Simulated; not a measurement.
Values are calculated unless marked as measured or tabulated.
Pa5+, 86 electrons, occupied as [Rn].

Level of theory: Dirac Kohn-Sham, PBE, spin-unpolarised, spherical densities, finite nucleus; Fermi nuclear charge, rms radius 5.6995 fm (a radial shooting solver on a logarithmic mesh with Libxc functionals).

Energy parts (hartree):
total: -27282.2692
kinetic: 33176.9373
electron-nucleus: -70017.6494
Hartree: 10025.4303
exchange-correlation: -466.9874

Orbitals (lengths in bohr, moments of r in powers of bohr):
orbital  occ.  eigenvalue (hartree)       <r^4>      <r>
1s1/2       2             -4141.056   2.080e-07  0.01388
2s1/2       2             -771.9022  0.00002838  0.05750
2p1/2       2             -744.8366  0.00001626  0.04661
2p3/2       4             -611.6268  0.00003017  0.05670
3s1/2       2             -195.6480    0.001010   0.1497
3p1/2       2             -183.1864   0.0008572   0.1406
3p3/2       4             -152.5863    0.001346   0.1588
3d3/2       4             -132.5048   0.0008546   0.1370
3d5/2       6             -126.2589   0.0009730   0.1424
4s1/2       2             -50.99752     0.02064   0.3258
4p1/2       2             -45.37139     0.02106   0.3242
4p3/2       4             -37.43740     0.03181   0.3605
4d3/2       4             -28.38179     0.03368   0.3578
4d5/2       6             -26.91758     0.03778   0.3687
4f5/2       6             -15.03194     0.04136   0.3595
4f7/2       8             -14.65431     0.04375   0.3649
5s1/2       2             -12.79942      0.3788   0.6820
5p1/2       2             -10.62845      0.4569   0.7101
5p3/2       4              -8.77143      0.6913   0.7878
5d3/2       4              -5.56781       1.172   0.8829
5d5/2       6              -5.28964       1.322   0.9099
6s1/2       2              -3.50666       7.728    1.455
6p1/2       2              -2.83783       11.24    1.591
6p3/2       4              -2.47383       16.84    1.763

The highest occupied level is 6p3/2 at -67.316 eV. Summed over all electrons, <r^2> = 43.55 bohr^2, which gives a Langevin (diamagnetic) susceptibility term of -34.5 x 10^-6 cm^3/mol. For comparison, the ionisation energy in NIST's Atomic Spectra Database is 72 eV (theoretical). In exact Kohn-Sham theory the highest level is minus the ionisation energy, but local and semilocal functionals leave it too shallow, through self-interaction and a potential that decays too fast; potentials with the right tail come closer. The electron density at the nucleus is 5.723e+06 e/bohr^3. The density falls to 0.001 e/bohr^3 at r = 3.34 bohr.

Timing: the calculation behind this took 0.18 s of wall time on one thread (processor not recorded).
